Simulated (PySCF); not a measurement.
First SCF of a structure search on singlet ThCl₂, at a hand-made linear geometry. PySCF input:

```python
from pyscf import gto, scf, dft
mol = gto.M(atom='''
Th     0.000000     0.000000     0.000000
Cl     0.000000     0.000000     2.740000
Cl     0.000000     0.000000    -2.740000''',
    basis={'Th': 'Stuttgart RSC 1997', 'Cl': 'def2-SVP'},
    ecp={'Th': 'Stuttgart RSC 1997'},
    charge=0, spin=0)
mf = dft.RKS(mol, xc='PBE0')
mf.grids.atom_grid = (50, 194)
mf.grids.prune = None
aux = {'Th': 'AutoAux', 'Cl': 'def2-universal-JKFIT'}  # AutoAux: made from the orbital basis by basis_set_exchange (get_aux=1)
mf = mf.density_fit(auxbasis=aux)
mf.conv_tol = 1e-08
mf.diis_space = 10
mf.max_cycle = 60
mf.verbose = 4
# dm0: spherical densities of the free atoms in this basis, scaled to the electron count
mf.diis, mf.max_cycle = scf.ADIIS(), 15
mf.kernel(dm0)
mf.diis, mf.max_cycle = True, 60
mf.kernel(mf.make_rdm1())
```

Excerpt of the output (cycles and frontier levels):

```
init E= -1327.8202218769
  HOMO = -0.163378916592146  LUMO = -0.100308417806371  gap/eV = 1.71624
cycle= 1 E= -1327.43497782296  delta_E= 0.385  |g|= 0.425  |ddm|= 4.66
  HOMO = -0.265483030574991  LUMO = -0.247200810873602  gap/eV = 0.49748
cycle= 2 E= -1326.40340800076  delta_E= 1.03  |g|= 2.21  |ddm|= 3.69
  HOMO = -0.230106181598386  LUMO = -0.166258230964418  gap/eV = 1.73739
cycle= 3 E= -1327.4379247909  delta_E= -1.03  |g|= 0.493  |ddm|= 1.72
  HOMO = -0.200777110472318  LUMO = -0.117413086674748  gap/eV = 2.26845
cycle= 4 E= -1327.51419289258  delta_E= -0.0763  |g|= 0.0594  |ddm|= 1.03
  HOMO = -0.210008914023435  LUMO = -0.127758285653188  gap/eV = 2.23815
cycle= 5 E= -1327.51194428556  delta_E= 0.00225  |g|= 0.103  |ddm|= 0.493
  HOMO = -0.204225589662841  LUMO = -0.120338713073799  gap/eV = 2.28268
cycle= 6 E= -1327.51507968134  delta_E= -0.00314  |g|= 0.0211  |ddm|= 0.213
  HOMO = -0.200768172840832  LUMO = -0.115892959971311  gap/eV = 2.30957
cycle= 7 E= -1327.51504116617  delta_E= 3.85e-05  |g|= 0.0236  |ddm|= 0.134
  HOMO = -0.202426211010244  LUMO = -0.117988640092541  gap/eV = 2.29766
cycle= 8 E= -1327.51521175845  delta_E= -0.000171  |g|= 0.00163  |ddm|= 0.0596
  HOMO = -0.202709642340538  LUMO = -0.118315503366853  gap/eV = 2.29648
cycle= 9 E= -1327.51521153821  delta_E= 2.2e-07  |g|= 0.0018  |ddm|= 0.0151
  HOMO = -0.20253162710292  LUMO = -0.118089648641923  gap/eV = 2.29778
cycle= 10 E= -1327.5152124158  delta_E= -8.78e-07  |g|= 0.00042  |ddm|= 0.00653
  HOMO = -0.202570847548797  LUMO = -0.118140142240057  gap/eV = 2.29748
cycle= 11 E= -1327.51521233975  delta_E= 7.61e-08  |g|= 0.000644  |ddm|= 0.00206
  HOMO = -0.20253763542787  LUMO = -0.118096932246187  gap/eV = 2.29775
cycle= 12 E= -1327.51521246558  delta_E= -1.26e-07  |g|= 0.000103  |ddm|= 0.00122
  HOMO = -0.202532560357771  LUMO = -0.118089162086  gap/eV = 2.29782
cycle= 13 E= -1327.51521246288  delta_E= 2.7e-09  |g|= 0.000137  |ddm|= 0.000454
  HOMO = -0.202540589098809  LUMO = -0.118099581895532  gap/eV = 2.29776
cycle= 14 E= -1327.51521246835  delta_E= -5.47e-09  |g|= 2.99e-05  |ddm|= 0.000318
  HOMO = -0.20253360448731  LUMO = -0.118090708428496  gap/eV = 2.29781
Extra cycle  E= -1327.51521246791  delta_E= 4.46e-10  |g|= 4.8e-05  |ddm|= 0.000248
converged SCF energy = -1327.51521246791
init E= -1327.51521246791
  HOMO = -0.20254418426356  LUMO = -0.11810415079277  gap/eV = 2.29773
cycle= 1 E= -1327.51521246631  delta_E= 1.59e-09  |g|= 8.61e-05  |ddm|= 0.000378
  HOMO = -0.202526222780065  LUMO = -0.118081199464218  gap/eV = 2.29787
Extra cycle  E= -1327.51521246092  delta_E= 5.39e-09  |g|= 0.000157  |ddm|= 0.00064
converged SCF energy = -1327.51521246092
```

No lower solution of this spin was found from smeared starts or by a stability analysis within the restricted form, which does not test spin polarisation.

Stability towards spin polarisation was not tested. No spin–orbit coupling is included, which matters more the heavier the element.

The search for the lowest solution, 3 starts and the stability check together, took 29 s on 2 threads of a shared Intel Xeon Platinum 8259CL @ 2.50GHz (Skylake/Cascade Lake) host, with 123 basis functions; the process peaked at 0.61 GiB.
